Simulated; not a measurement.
Results of a calculation; reference values are marked as such.
These are the eigenvalues of the occupied orbitals of an atom or ion with whole-number occupations (eV). Level of theory: non-relativistic Kohn-Sham, TPSS, spin-polarised, spherical densities, point nucleus; meta-GGA in the generalised Kohn-Sham scheme (a radial shooting solver on a logarithmic mesh with Libxc functionals).

| orbital | eigenvalue |
|---|---|
| 1s down | -110386.5 |
| 1s up | -110386.5 |
| 2s up | -21696.24 |
| 2s down | -21689.14 |
| 2p up | -21106.12 |
| 2p down | -21100.83 |
| 3s up | -7598.029 |
| 3s down | -7595.395 |
| 3p up | -7319.531 |
| 3p down | -7316.543 |
| 3d up | -6810.983 |
| 3d down | -6805.356 |
| 4s up | -3669.989 |
| 4s down | -3654.458 |
| 4p up | -3540.836 |
| 4p down | -3524.937 |
| 4d up | -3311.942 |

Which element is it, and in what charge state? The configuration may be excited. Open shells, if any, are filled with parallel spins first.

Answer. Z = 95, americium, charge +55: Am55+ in [Kr] 4d4. The list shows which subshells hold electrons but not how many an open one holds; the 1s level, -4056.6 hartree, gives Z - s = 90.1 by -(Z - s)^2/2, which with screening narrows Z to a few neighbours, and the depths of the outer levels then fix element, charge and occupations together.

Cost: the run behind this took 0.14 s on one thread (processor not recorded).
